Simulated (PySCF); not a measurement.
Intended: C₂H₃O (SMILES C=C=[OH+]), charge +1, singlet, geometry from GFN2-xTB, CCSD/6-31G* in PySCF.

Input for PySCF:
```python
from pyscf import gto, scf, cc

mol = gto.Mole()
mol.atom = '''
C 
C  1 1.260905
H  1 1.085675 1 123.570378
H  1 1.085675 3 112.849855 2 -178.919498
O  2 1.211045 3 153.596134 1 168.856931
H  5 0.985073 2 122.556179 3 100.605194
'''
mol.basis = '6-31g*'
mol.charge = 1
mol.verbose = 4
mol.build()

mf = scf.RHF(mol)
mf.kernel()

mycc = cc.CCSD(mf)
mycc.kernel()
print('E(CCSD) = %.10f' % mycc.e_tot)
```

What the program printed (banner, timings and long lists left out):

```
number of NR cGTOs = 48
basis = 6-31g*
ecp = {}

******** <class 'pyscf.scf.hf.RHF'> ********
method = RHF
initial guess = minao
damping factor = 0
level_shift factor = 0
DIIS = <class 'pyscf.scf.diis.CDIIS'>
diis_start_cycle = 1
diis_space = 8
diis_damp = 0
SCF conv_tol = 1e-09
SCF conv_tol_grad = None
SCF max_cycles = 50
direct_scf = True
direct_scf_tol = 1e-13
Set gradient conv threshold to 3.16228e-05
Initial guess from minao.
site-packages/pyscf/lib/linalg_helper.py:1407: UserWarning: site-packages/pyscf/scf/addons.py:379: matrix a is not strictly positive definite
  warnings.warn('%s:%s: matrix a is not strictly positive definite' %
Traceback (most recent call last):
  File "site-packages/pyscf/lib/linalg_helper.py", line 1401, in cho_solve
  File "site-packages/scipy/linalg/_basic.py", line 300, in solve
  File "site-packages/scipy/linalg/_basic.py", line 84, in _format_emit_errors_warnings
numpy.linalg.LinAlgError: A singular matrix detected: slice(s) [0] are singular.

During handling of the above exception, another exception occurred:

Traceback (most recent call last):
  File "input.py", line 18, in <module>
  File "<string>", line 2, in kernel
  File "site-packages/pyscf/scf/hf.py", line 2099, in scf
  File "site-packages/pyscf/scf/hf.py", line 127, in kernel
  File "site-packages/pyscf/scf/hf.py", line 2491, in get_init_guess
  File "site-packages/pyscf/scf/hf.py", line 2047, in get_init_guess
  File "site-packages/pyscf/scf/hf.py", line 1948, in init_guess_by_minao
  File "site-packages/pyscf/scf/hf.py", line 483, in init_guess_by_minao
  File "site-packages/pyscf/scf/addons.py", line 379, in project_mo_nr2nr
  File "site-packages/pyscf/lib/linalg_helper.py", line 1409, in cho_solve
  File "site-packages/scipy/linalg/_basic.py", line 300, in solve
  File "site-packages/scipy/linalg/_basic.py", line 84, in _format_emit_errors_warnings
numpy.linalg.LinAlgError: A singular matrix detected: slice(s) [0] are singular.
```

What went wrong, and how is it mended?

Row 3 names one atom for both the bond and the angle. The program stops before any SCF cycle: `numpy.linalg.LinAlgError: A singular matrix detected: slice(s) [0] are singular.`. Mend: name two different atoms.
```diff
 C  1 1.260905
-H  1 1.085675 1 123.570378
+H  1 1.085675 2 123.570378
 H  1 1.085675 3 112.849855 2 -178.919498
```
The mended run converges to -152.41601 Eh.
